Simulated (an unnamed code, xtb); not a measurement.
PBE against PBE0 for ZrBr4, multiplicity 1. Each level is taken at its own relaxed geometries (xtb for GFN2-xTB; the unnamed code for the rest; where no basis is named, def2-TZVP with def2 ECPs; DFT functionals carry a dispersion term only where D3 is named).

The structure compared is the lowest at PBE0 among those that both levels reach and that pass the checks made (modes over 15 cm⁻¹, clear bonding, no singlet with degenerate open orbitals and, where defined, T1 under 0.022 for singlets or 0.03 for open shells and <S²> within 0.1 of the pure value). Its geometry at PBE0:

```xyz
5

Zr    -0.0001     0.0001     0.0001
Br     1.9436    -0.5768    -1.4085
Br     0.7367     0.2953     2.3378
Br    -1.0131     2.0988    -0.8151
Br    -1.6673    -1.8173    -0.1142
```
Charge 0, spin multiplicity 1.

| quantity | GFN2-xTB | PBE | PBE0 | PBE − PBE0 |
|---|---|---|---|---|
| mean Br–Zr bond (Å) | 2.485 | 2.484 | 2.469 | +0.015 |
| highest mode (cm⁻¹) | 317 | 308 | 319 | -11 |
| harmonic zero-point energy (kcal/mol) | 2.01 | 2.11 | 2.18 | -0.07 |

The ab initio and DFT runs are restricted. Only some starts were tried; other isomers or loose complexes may lie lower. Modes are matched by rank, not by symmetry. 

PBE0 is itself an approximate functional, so these are differences between two approximations. Differences are taken before rounding.
Like structures have the same bonds, angles within 12° and torsions within 30°; open shells and d-metal species must also agree within 0.045 Å and 12 % in the top mode, and such a diatomic may not be both longer by over 0.015 Å and stiffer by over 3 % at one level, to screen out the grossest mismatches of electronic state.
Bonds are judged by distance (1.2 times the sum of covalent radii, 1.32 for bridging hydrogen, 1.5 where pieces are held stiffly; atoms across a flat four-ring of two O, N, S or halogen bridges, and doubly bridged s-block atoms, are not joined).
